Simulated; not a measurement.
Input file for C2H6F2Si2, SMILES `F[SiH](F)/C=C\[SiH3]`:

```yaml
crystal:
  periodic: [false, false, false]
  atoms:
    - {symbol: F, position_ang: [-1.395552, 2.571240, 1.382364]}
    - {symbol: Si, position_ang: [-0.371918, 1.398127, 1.060241]}
    - {symbol: F, position_ang: [-0.320128, 0.464232, 2.345176]}
    - {symbol: C, position_ang: [-1.046000, 0.483998, -0.400021]}
    - {symbol: C, position_ang: [-0.486897, -0.573173, -1.000694]}
    - {symbol: Si, position_ang: [1.110247, -1.399627, -0.494661]}
    - {symbol: H, position_ang: [0.963710, 1.998975, 0.885835]}
    - {symbol: H, position_ang: [-1.987269, 0.867343, -0.798351]}
    - {symbol: H, position_ang: [-1.005015, -1.001261, -1.860727]}
    - {symbol: H, position_ang: [2.038235, -1.451061, -1.654749]}
    - {symbol: H, position_ang: [1.733288, -0.624943, 0.609651]}
    - {symbol: H, position_ang: [0.844202, -2.788749, -0.040064]}
basis:
  gaussian: {orbitals: def2-TZVPP}
correlation: {method: ccsd_t}
```

```sh
$ dft run in.yaml --threads 2 --pin off --events-out ev --progress --plain --max-ram 22528MiB --backend cuda --devices 0, --max-vram 18GiB
```

Log, shortened:

```
Functional definition: HF
1742 factors; integrals over basis functions are off by at most 8.5e-4 eV
mean field evaluation 1: about -23294.8817 eV, gradient 4.3e1 eV
mean field evaluation 2: about -23295.1759 eV, gradient 4.3e1 eV
mean field evaluation 4: about -23299.3659 eV, gradient 4.1e0 eV
mean field evaluation 8: about -23299.4395 eV, gradient 2.2e-1 eV
mean field -23299.43969732 eV, -856.2386159489 hartree, gradient 5.9e-6 eV, S^2 0.000000; 0 other end points of the search recorded, 0 dependent functions left out; unrestricted orbitals would lower it
14 core orbitals not correlated: weight in the atoms' cores, before any rotation towards them, 1.000 or more for the frozen orbitals, at most 0.000 for the correlated occupied ones
reference -23299.43969732 eV, -856.2386159489 hartree; 18, 18 occupied and 260, 260 virtual orbitals, 1742 factors
second order -28.81878155 eV of doubles, -0.00000000 eV of singles
cycle   1  -29.21898973 eV  change   -4.0e-1 eV  update   1.2e-1
cycle   2  -29.92000422 eV  change   -7.0e-1 eV  update   3.5e-2
cycle   3  -30.08153859 eV  change   -1.6e-1 eV  update   1.8e-2
cycle   4  -30.06547784 eV  change    1.6e-2 eV  update   4.3e-3
cycle   5  -30.06392019 eV  change    1.6e-3 eV  update   1.8e-3
cycle   6  -30.06523481 eV  change   -1.3e-3 eV  update   5.1e-4
cycle   7  -30.06515415 eV  change    8.1e-5 eV  update   1.9e-4
cycle   8  -30.06504778 eV  change    1.1e-4 eV  update   5.6e-5
cycle   9  -30.06506993 eV  change   -2.2e-5 eV  update   2.3e-5
perturbative correction -1.07352507 eV, -0.0394513186 hartree
Total energy: -23330.57829232 eV, -857.3829382087 hartree
```

Hardware: 2 threads of an AMD EPYC 7R13 on a shared host and a share of an NVIDIA H100 80 GB. Wall time 3.4 s, peak host memory 0.86 GiB.

The correlation energy is -31.139 eV, 3.4 % of it from (T); the T1 diagnostic reads 0.0121.
